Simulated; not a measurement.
Ionisation ladder of technetium, from Tc I to Tc XXII. Each ion is in the ground configuration listed by NIST, and IE = E(next ion) - E(this ion). Calculated with a radial shooting solver on a logarithmic mesh with Libxc functionals: Dirac Kohn-Sham, BLYP, spin-unpolarised, spherical densities, finite nucleus; open shells fill j = l - 1/2 first; Fermi nuclear charge, rms radius 4.4112 fm.

[
 {"species": "Tc I", "configuration": "[Kr] 4d5 5s2", "E (hartree)": "-4286.77499", "IE, Delta-SCF (eV)": "8.105", "-e(HOMO) (eV)": "4.940", "HOMO": "5s1/2", "<r> HOMO (bohr)": "3.31", "IE, NIST (eV)": "7.119", "kind": "exp.", "error (eV)": "+0.985"},
 {"species": "Tc II", "configuration": "[Kr] 4d5 5s1", "E (hartree)": "-4286.47715", "IE, Delta-SCF (eV)": "14.946", "-e(HOMO) (eV)": "11.409", "HOMO": "5s1/2", "<r> HOMO (bohr)": "3.04", "IE, NIST (eV)": "15.260", "kind": "semi-emp.", "error (eV)": "-0.314"},
 {"species": "Tc III", "configuration": "[Kr] 4d5", "E (hartree)": "-4285.92789", "IE, Delta-SCF (eV)": "28.389", "-e(HOMO) (eV)": "22.217", "HOMO": "4d5/2", "<r> HOMO (bohr)": "1.64", "IE, NIST (eV)": "29.550", "kind": "semi-emp.", "error (eV)": "-1.161"},
 {"species": "Tc IV", "configuration": "[Kr] 4d4", "E (hartree)": "-4284.88461", "IE, Delta-SCF (eV)": "42.042", "-e(HOMO) (eV)": "35.148", "HOMO": "4d3/2", "<r> HOMO (bohr)": "1.52", "IE, NIST (eV)": "41", "kind": "theory", "error (eV)": "+1.042"},
 {"species": "Tc V", "configuration": "[Kr] 4d3", "E (hartree)": "-4283.33959", "IE, Delta-SCF (eV)": "56.609", "-e(HOMO) (eV)": "49.138", "HOMO": "4d3/2", "<r> HOMO (bohr)": "1.44", "IE, NIST (eV)": "57", "kind": "theory", "error (eV)": "-0.391"},
 {"species": "Tc VI", "configuration": "[Kr] 4d2", "E (hartree)": "-4281.25926", "IE, Delta-SCF (eV)": "72.233", "-e(HOMO) (eV)": "64.255", "HOMO": "4d3/2", "<r> HOMO (bohr)": "1.38", "IE, NIST (eV)": "72", "kind": "theory", "error (eV)": "+0.233"},
 {"species": "Tc VII", "configuration": "[Kr] 4d1", "E (hartree)": "-4278.60473", "IE, Delta-SCF (eV)": "88.807", "-e(HOMO) (eV)": "80.369", "HOMO": "4d3/2", "<r> HOMO (bohr)": "1.32", "IE, NIST (eV)": "88", "kind": "theory", "error (eV)": "+0.807"},
 {"species": "Tc VIII", "configuration": "[Kr]", "E (hartree)": "-4275.34112", "IE, Delta-SCF (eV)": "150.91", "-e(HOMO) (eV)": "140.88", "HOMO": "4p3/2", "<r> HOMO (bohr)": "1.10", "IE, NIST (eV)": "150", "kind": "theory", "error (eV)": "+0.9"},
 {"species": "Tc IX", "configuration": "[Ar] 3d10 4s2 4p5", "E (hartree)": "-4269.79530", "IE, Delta-SCF (eV)": "171.35", "-e(HOMO) (eV)": "161.04", "HOMO": "4p3/2", "<r> HOMO (bohr)": "1.07", "IE, NIST (eV)": "169", "kind": "theory", "error (eV)": "+2.4"},
 {"species": "Tc X", "configuration": "[Ar] 3d10 4s2 4p4", "E (hartree)": "-4263.49828", "IE, Delta-SCF (eV)": "192.33", "-e(HOMO) (eV)": "181.75", "HOMO": "4p3/2", "<r> HOMO (bohr)": "1.05", "IE, NIST (eV)": "190", "kind": "theory", "error (eV)": "+2.4"},
 {"species": "Tc XI", "configuration": "[Ar] 3d10 4s2 4p3", "E (hartree)": "-4256.43035", "IE, Delta-SCF (eV)": "213.80", "-e(HOMO) (eV)": "202.99", "HOMO": "4p3/2", "<r> HOMO (bohr)": "1.04", "IE, NIST (eV)": "214", "kind": "theory", "error (eV)": "-0.2"},
 {"species": "Tc XII", "configuration": "[Ar] 3d10 4s2 4p2", "E (hartree)": "-4248.57336", "IE, Delta-SCF (eV)": "240.14", "-e(HOMO) (eV)": "228.91", "HOMO": "4p1/2", "<r> HOMO (bohr)": "0.999", "IE, NIST (eV)": "239", "kind": "theory", "error (eV)": "+1.1"},
 {"species": "Tc XIII", "configuration": "[Ar] 3d10 4s2 4p1", "E (hartree)": "-4239.74854", "IE, Delta-SCF (eV)": "262.84", "-e(HOMO) (eV)": "251.43", "HOMO": "4p1/2", "<r> HOMO (bohr)": "0.982", "IE, NIST (eV)": "262.1", "kind": "semi-emp.", "error (eV)": "+0.8"},
 {"species": "Tc XIV", "configuration": "[Ar] 3d10 4s2", "E (hartree)": "-4230.08938", "IE, Delta-SCF (eV)": "316.52", "-e(HOMO) (eV)": "304.55", "HOMO": "4s1/2", "<r> HOMO (bohr)": "0.932", "IE, NIST (eV)": "311", "kind": "theory", "error (eV)": "+5.5"},
 {"species": "Tc XV", "configuration": "[Ar] 3d10 4s1", "E (hartree)": "-4218.45748", "IE, Delta-SCF (eV)": "340.79", "-e(HOMO) (eV)": "328.52", "HOMO": "4s1/2", "<r> HOMO (bohr)": "0.919", "IE, NIST (eV)": "338.6", "kind": "semi-emp.", "error (eV)": "+2.2"},
 {"species": "Tc XVI", "configuration": "[Ar] 3d10", "E (hartree)": "-4205.93385", "IE, Delta-SCF (eV)": "604.81", "-e(HOMO) (eV)": "577.67", "HOMO": "3d5/2", "<r> HOMO (bohr)": "0.389", "IE, NIST (eV)": "604", "kind": "theory", "error (eV)": "+0.8"},
 {"species": "Tc XVII", "configuration": "[Ar] 3d9", "E (hartree)": "-4183.70766", "IE, Delta-SCF (eV)": "660.20", "-e(HOMO) (eV)": "632.23", "HOMO": "3d5/2", "<r> HOMO (bohr)": "0.382", "IE, NIST (eV)": "655", "kind": "theory", "error (eV)": "+5.2"},
 {"species": "Tc XVIII", "configuration": "[Ar] 3d8", "E (hartree)": "-4159.44568", "IE, Delta-SCF (eV)": "717.25", "-e(HOMO) (eV)": "688.45", "HOMO": "3d5/2", "<r> HOMO (bohr)": "0.375", "IE, NIST (eV)": "713", "kind": "theory", "error (eV)": "+4.2"},
 {"species": "Tc XIX", "configuration": "[Ar] 3d7", "E (hartree)": "-4133.08726", "IE, Delta-SCF (eV)": "775.92", "-e(HOMO) (eV)": "746.32", "HOMO": "3d5/2", "<r> HOMO (bohr)": "0.368", "IE, NIST (eV)": "773", "kind": "theory", "error (eV)": "+2.9"},
 {"species": "Tc XX", "configuration": "[Ar] 3d6", "E (hartree)": "-4104.57278", "IE, Delta-SCF (eV)": "836.18", "-e(HOMO) (eV)": "805.79", "HOMO": "3d5/2", "<r> HOMO (bohr)": "0.362", "IE, NIST (eV)": "829", "kind": "theory", "error (eV)": "+7.2"},
 {"species": "Tc XXI", "configuration": "[Ar] 3d5", "E (hartree)": "-4073.84367", "IE, Delta-SCF (eV)": "898.01", "-e(HOMO) (eV)": "866.84", "HOMO": "3d5/2", "<r> HOMO (bohr)": "0.356", "IE, NIST (eV)": "904", "kind": "theory", "error (eV)": "-6.0"},
 {"species": "Tc XXII", "configuration": "[Ar] 3d4", "E (hartree)": "-4040.84239", "IE, Delta-SCF (eV)": "966.63", "-e(HOMO) (eV)": "934.50", "HOMO": "3d3/2", "<r> HOMO (bohr)": "0.347", "IE, NIST (eV)": "968", "kind": "theory", "error (eV)": "-1.4"}
]

Reference values: NIST Atomic Spectra Database (exp. = measured, semi-emp. = semi-empirical, theory = theoretical value adopted there). The ionisation energy per charge of the ion left behind rises most, in proportion, at Tc XVI ([Ar] 3d10), from 22.719 to 37.800 eV. Against the entries that are not theoretical the mean signed error is +1.8 % and the largest +13.8 %. Spin polarisation and multiplet splitting are left out, so open shells lie too high by an amount that depends on their filling.

Beside tabulated values, note that spin-unpolarised runs miss the spin-polarisation part of the exchange energy of open shells.

Run times: 23 timed runs behind this took 0.07 to 2.8 s of wall time each (median 0.09 s), on one thread (processor not recorded).
